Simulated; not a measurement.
Reactions of `B[SiH](F)S`.

Isolated molecules relaxed with PBE0-D4/def2-TZVP; ΔE leaves out vibrations. CBS: MP2 limit from def2 TZ/QZ plus the TZ coupled-cluster correction, frozen cores. This one scheme is used for every species. Functionals use def2-TZVPP. def2 core potentials past Kr. For Ge, Sb, Sc, Sn outer-core shells are correlated without core-valence functions, which leaves a few kJ/mol of doubt a bond. Scalar relativity is left out up to krypton. Each species was taken in one conformer, which may not be the lowest. Close contacts that the SMILES don't draw, and that count in the energies: S···B 2.08 Å in `B[SiH](F)S`; S···B 2.10 Å in `B[Si](C)(F)S`.

| reaction | CCSD(T)/CBS(def2) (kJ/mol) |
| --- | --- |
| `B[SiH](F)S` + `[SiH3]N[SiH2]S` → `F[SiH](S)S` + `B[SiH2]N[SiH3]` | 14 |
| `B[SiH](F)S` + `[CH3][Sc]([Cl])[O][SiH3]` → `B[SiH](C)S` + `[F][Sc]([Cl])[O][SiH3]` | -96 |
| `B[SiH](F)S` + `C#[C][SnH2][CH3]` → `C[SiH](F)S` + `[BH2][SnH2][C]#C` | -29 |
| `B[SiH](F)S` + `F[SiH2][GeH3]` → `F[SiH](S)[GeH3]` + `B[SiH2]F` | ? |
| `B[SiH](F)S` + `C[SiH](Cl)[SbH2]` → `B[Si](C)(F)S` + `Cl[SiH2][SbH2]` | -2 |
| `B[SiH](F)S` + `N[SiH3]` → `B[SiH](F)[SiH2]N` + H₂S | 80 |
| `B[SiH](F)S` + `O[SiH3]` → `O[SiH2][SiH](F)S` + BH₃ | -1 |
| `B[SiH](F)S` + `CC[Si](F)(F)Cl` → `B[SiH](F)CC` + `F[Si](F)(S)Cl` | 30 |
| `B[SiH](F)S` + `O[SiH](O)O` → `B[SiH2]F` + `O[Si](O)(O)S` | ? |
| `B[SiH](F)S` + `OCS` → `OC[SiH](F)S` + `BS` | ? |

Task: Fill in the missing values. (Best estimate.)

Result: The calculation gave: `B[SiH](F)S` + `F[SiH2][GeH3]` → `F[SiH](S)[GeH3]` + `B[SiH2]F`: +2.9 kJ/mol; `B[SiH](F)S` + `O[SiH](O)O` → `B[SiH2]F` + `O[Si](O)(O)S`: +9.2 kJ/mol; `B[SiH](F)S` + `OCS` → `OC[SiH](F)S` + `BS`: -157.9 kJ/mol.

Largest T1 diagnostic: 0.015, for `[F][Sc]([Cl])[O][SiH3]`.

Wall-clock times of runs on species here (3 to 13 atoms): PBE0-D4/def2-TZVPP single point (30 runs), 0.25 to 8.5 s each on 2 to 4 threads, plus one NVIDIA H100 GPU for one of the runs; PBE0-D4/def2-TZVP vibrational analysis (23 runs), 2.9 s to 5.8 min each on 2 to 4 threads, plus one NVIDIA H100 GPU for 2 of the runs. They ran on various AMD EPYC, Arm Neoverse and Intel Xeon processors (where recorded). Some hosts and some GPUs were shared, so the times are rough. The program was a development build.
